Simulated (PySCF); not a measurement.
Geometry (Å), X unknown:
| atom | x | y | z |
| --- | --- | --- | --- |
| X1 | 0.00 | 0.00 | 0.00 |
| C2 | -0.02 | -0.01 | 2.07 |
| O3 | -0.03 | -0.02 | 3.22 |
| C4 | 0.02 | 0.01 | -2.07 |
| O5 | 0.03 | 0.02 | -3.21 |
| C6 | 2.08 | 0.00 | 0.02 |
| O7 | 3.22 | 0.01 | 0.03 |
| C8 | -2.07 | -0.01 | -0.02 |
| O9 | -3.21 | -0.01 | -0.03 |
| C10 | 0.00 | 2.07 | 0.01 |
| O11 | 0.00 | 3.21 | 0.02 |
| C12 | 0.00 | -2.08 | -0.01 |
| O13 | 0.01 | -3.22 | -0.01 |

Total charge 0, multiplicity 1, PBE0-D3(BJ)/def2-SVP geometry.

GIAO shieldings of the other atoms, PBE0, x2c-SVPall-2c with free s on X and x2c-SVPall-2c elsewhere, two-component X2C with screened spin–orbit coupling, gas phase (PySCF).

```tsv
atoms	spin-free (ppm)	with spin–orbit (ppm)
O3/O5/O7/O9/O11/O13	-37.0	-39.5
C2/C4/C6/C8/C10/C12	-2.8	13.0
```

The difference holds spin–orbit coupling.

Task: What is X, and roughly what is its own shielding with spin–orbit coupling?

Result: X is tungsten (W); σ = 8784 ppm at X1. The compound is SMILES [O+]#[C-]->[W](<-[C-]#[O+])(<-[C-]#[O+])(<-[C-]#[O+])(<-[C-]#[O+])<-[C-]#[O+], C$_{6}$O$_{6}$W.

Run times: of two timed runs behind this (inputs of 13 atoms), the shorter took 3.7 min of wall time and the longer 13 min, on one thread of Arm Neoverse V2. The hosts were shared with other jobs.
